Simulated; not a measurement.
Ca+, 19 electrons, occupied as [Ar] 4s1. Calculated with a radial shooting solver on a logarithmic mesh with Libxc functionals: non-relativistic Kohn-Sham, PBE, spin-polarised, spherical densities, point nucleus; open shells are filled with parallel spins first.

Unscreened Slater integrals over Kohn-Sham orbitals (eV). They are taken over the spin-up orbitals.

integral     value
F0(4s,4s)   6.8230
F0(4s,3p)   8.6804
G1(4s,3p)  0.60387
F0(4s,3s)   8.7511
G0(4s,3s)  0.40979
F0(4s,2p)   9.3647
G1(4s,2p)  0.20367
F0(3p,3p)   19.380
F2(3p,3p)   9.7228
F0(3p,3s)   20.193
G1(3p,3s)   13.412
F0(3p,2p)   26.439
F2(3p,2p)   4.8575
G0(3p,2p)   1.9066
G2(3p,2p)   1.9538
F0(3s,3s)   21.113
F0(3s,2p)   28.109
G1(3s,2p)   2.2015
F0(2p,2p)   75.785
F2(2p,2p)   35.445

Time and hardware: the calculation behind this needed 0.1 s on one thread (processor not recorded).
